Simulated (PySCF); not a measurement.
Identify the compound

The spectra below were simulated for a compound C5H10OSi.

1H NMR (300 MHz, computed): δ 5.97 (m, 1H), 5.14 (m, 1H), 5.11 (m, 1H), 5.04 (m, 1H), 2.41 (m, 1H), 2.01 (m, 2H), 1.75 (br s, 1H), 1.35 (m, 2H).

13C{1H} NMR (computed): δ 155.6 (CH), 116.5 (CH2), 34.0 (CH2), 33.7 (CH).

Method: GFN2-xTB geometry, shielding tensors at PBE0/pcSseg-1 (GIAO), in PySCF 2.14 (gas phase, no relativistic terms, equivalent nuclei averaged, one conformer).

Referencing at the same level of theory: 1H (σ = 31.72 ppm) and 13C (σ = 186.93 ppm) against TMS.

**Question.** Which of these isomers gave the spectra?
A. CC#CC[SiH2]OC
B. C[C@@H]1OC=C[Si@H]1C
C. O=C[SiH2]C1CCC1
D. C=C[C@H]1C[Si@@H](O)C1
E. CC1=CC[Si@]1(C)O

**Answer.** D. 

Rings plus π bonds: 2 (1 ring in the answer). 4 carbon signals for 5 carbons: some carbons are equivalent by symmetry or fast rotation. Carbon types of the structure: 2 × CH, 3 × CH2, leaving 2 H on heteroatoms. δC 155.6: alkene CH; an sp2 carbon of a C=C bond. δC 116.5: terminal =CH2 carbon; the olefinic region. δC 33.7: allylic sp3 CH; aliphatic region, no heteroatom directly attached. δH 5.14, 5.04: hydrogen on a terminal =CH2 carbon; a vinylic proton, deshielded by the sp2 carbon and the C=C anisotropy. δH 1.75: hydrogen on an oxygen bonded to Si; exchangeable; this is the value without hydrogen bonding to other molecules.

The others: CC1=CC[Si@]1(C)O would give 5 carbon signals, not 4; O=C[SiH2]C1CCC1 has carbons computed at 245.3, 23.4, 20.3, 14.2; C[C@@H]1OC=C[Si@H]1C would give 5 carbon signals, not 4; CC#CC[SiH2]OC would give 5 carbon signals, not 4.

OH/NH shifts are gas-phase values; hydrogen bonding in solution moves them, usually downfield. Shifts are as computed. Against solution values, carbons near 30 ppm lie about +3 ppm off and those near 130 ppm about +5 ppm. Of 1211 compounds with measured shifts, 218 miss one by over three times the rms of a fit or turn the order of signals round; such compounds aren't used in these exercises. No couplings were computed; multiplicities are counted from neighbouring protons, with m where these are inequivalent, close in shift, in a saturated or five-membered ring or joined by F or P, and br s for small geminal =CH2 splittings.

Timing: 5 timed runs behind this (PBE0/pcSseg-1 NMR shielding; inputs of 17 atoms) took 19 to 89 s of wall time each (median 30 s), on one thread of AMD EPYC or Arm Neoverse V1 (where recorded). Some hosts were shared with other jobs.
